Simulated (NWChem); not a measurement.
```json
[
 {"": "A", "SMILES": "C[CH]OCC", "formula": "C4H9O, doublet", "geometry optimised at": "PBE-D3(BJ)/def2-SVP, spin-unrestricted"},
 {"": "B", "SMILES": "[c]1c[nH]cn1", "formula": "C3H3N2, doublet", "geometry optimised at": "PBE0/def2-SVP, spin-unrestricted"},
 {"": "C", "SMILES": "CN(C)[Si](C)C", "formula": "C4H12NSi, doublet", "geometry optimised at": "PBE-D3(BJ)/def2-SVP, spin-unrestricted"},
 {"": "D", "SMILES": "N#[Si]", "formula": "SiN, doublet", "geometry optimised at": "PBE0/def2-SVP, spin-unrestricted"}
]
```

Rank by dipole moment, lowest first, as NWChem gives it at B3LYP/def2-SVP. Flexible species stand in one conformer each, which need not be the lowest.

C (0.77 D), A (1.07 D), D (2.33 D), B (4.26 D)
